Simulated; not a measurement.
Stretching the Cd1–H2 bond in CdH2 (SMILES [CdH2]) (multiplicity 1 held, fragments rigid). Energies count from the point at 1.681 Å.
Geometry at that point (charge 0, multiplicity 1):
```xyz
3

Cd     0.0000     0.0000     0.0000
H      0.0000     0.0000     1.6812
H      0.0000     0.0000    -1.6812
```

Restricted levels (R-, RO-) in cc, def2 and unpolarised 6-31G sets keep to the state of the molecule at rest. U- levels take the lowest unrestricted solution at each point, which mixes spins at long bonds. Active spaces are followed from a long bond inwards. Curves can end on different states.

Correlated levels freeze the cores.

Programs: an electronic-structure code with Gaussian orbitals. Values without a source in brackets are computed. In def2 rows elements past Kr take small-core potentials, without spin–orbit coupling.

```
level                                   energy at R = 5.380 Å (eV)
--------------------------------------  --------------------------
R-MP2/def2-SVP                                                   ?
U-MP2/def2-SVP                                               2.960
U-CCSD/def2-SVP                                              3.052
R-CCSDT/def2-SVP                                             3.074
R-CCSDT(Q)/def2-SVP                                          3.037
SC-NEVPT2 on CASSCF(2,2)/def2-SVP                            3.011
FIC-NEVPT4(SD) on CASSCF(2,2)/def2-SVP                       3.078
FIC-MRCISD on CASSCF(2,2)/def2-SVP                           3.081
FIC-MRCISD+Q on CASSCF(2,2)/def2-SVP                         3.097
```

Q: Some entries are withheld; supply them.

A: 
- R-MP2/def2-SVP, energy at R = 5.380 Å (eV): 4.612

Doubts at one or more of the structures used: a restricted determinant that unrestricted orbitals would lower (R-MP2/def2-SVP, R-CCSDT/def2-SVP, R-CCSDT(Q)/def2-SVP); a spin-contaminated determinant (U-MP2/def2-SVP, U-CCSD/def2-SVP); other coupled-cluster roots lie near (R-CCSDT/def2-SVP, R-CCSDT(Q)/def2-SVP); T1 above 0.05 (R-CCSDT/def2-SVP, R-CCSDT(Q)/def2-SVP).
